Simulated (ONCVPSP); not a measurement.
**neptunium: ONCV pseudisation with PBE, scalar-relativistic reference atom.**

```json
{
  "Element": "Np",
  "Generator": "ONCVPSP 4.0.1",
  "Type": "optimised norm-conserving Vanderbilt (ONCV)",
  "Functional": "PBE",
  "Relativity": "scalar-relativistic",
  "Frozen core": "[Xe] 4f14",
  "Valence charge": "25",
  "Reference configuration": "5d10 5f4 6s2 6p6 6d1 7s2",
  "Partial waves": "6s+7s: rc 2.50 bohr, ncon 3, nbas 6, qcut 5.5 1/bohr, 2 projectors; 6p: rc 2.40 bohr, ncon 3, nbas 8, qcut 5.9 1/bohr, 2 projectors, debl 2 Ha; 5d+6d: rc 1.50 bohr, ncon 4, nbas 8, qcut 11.4 1/bohr, 2 projectors; 5f: rc 1.10 bohr, ncon 5, nbas 8, qcut 8.7 1/bohr, 2 projectors, debl 3.4 Ha",
  "Local potential": "polynomial inside 0.95 bohr (lpopt 5, dvloc0 0 Ha)",
  "Core correction": "Teter function, fcfact 1.7, rcfact 1.35"
}
```

Poles of the logarithmic derivatives, all-electron (AE) and pseudo (PS). s: poles at -1.7, 2.5 (AE) and -1.7, 2.3, 3.6 (PS) Ha. p: poles at -0.4, 4.4 (AE) and -0.4, 4.2 (PS) Ha. d: poles at -3.5 (AE) and -3.5 (PS) Ha. f: poles at 4.5 (AE) and 4.5 (PS) Ha. Test radii: s 2.54, p 2.43, d 1.53, f 1.12 bohr.

- Cutoffs needed: 184 Ha and 213 Ha (the cutoffs (Ha) at which the residual kinetic energy of the hardest occupied pseudo-wave falls to 1 and 0.1 mHa per electron)
- Ghost test: ghosts flagged at negative energy: s at -420.0 eV, p at -194.2 eV; GHOST(+) flags only above 600 eV; a true bound ghost makes a file unfit for plane-wave use
- Configuration tests: 2 of 4 tests not solved or not reliable
- rms error of d²Exc/dni dnj: 3.06 mHa without and 2.03 mHa with the model core

Run time: the ONCVPSP run behind this needed 4.5 s (wall time) on one thread (processor not recorded).
